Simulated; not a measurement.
The gradient vanishes at this geometry of Hg2F2.

```xyz
4

Hg     0.0004     0.0000    -1.2843
Hg     0.0004     0.0000     1.2843
F     -0.0004     0.0000    -3.2778
F     -0.0004     0.0000     3.2778
```
Charge 0, spin multiplicity 1.

Problem. Is this stationary point a minimum or a saddle point for B3LYP (VWN5)-D3(BJ)/def2-TZVP with def2 ECPs, restricted? Give the evidence from the Hessian.

Solution. Minimum. Harmonic wavenumbers (cm⁻¹): 81, 81, 120, 120, 164, 532, 550. The finite-difference Hessian keeps the D3 coordination weights fixed. Spin–orbit coupling is left out, which matters for heavy atoms.
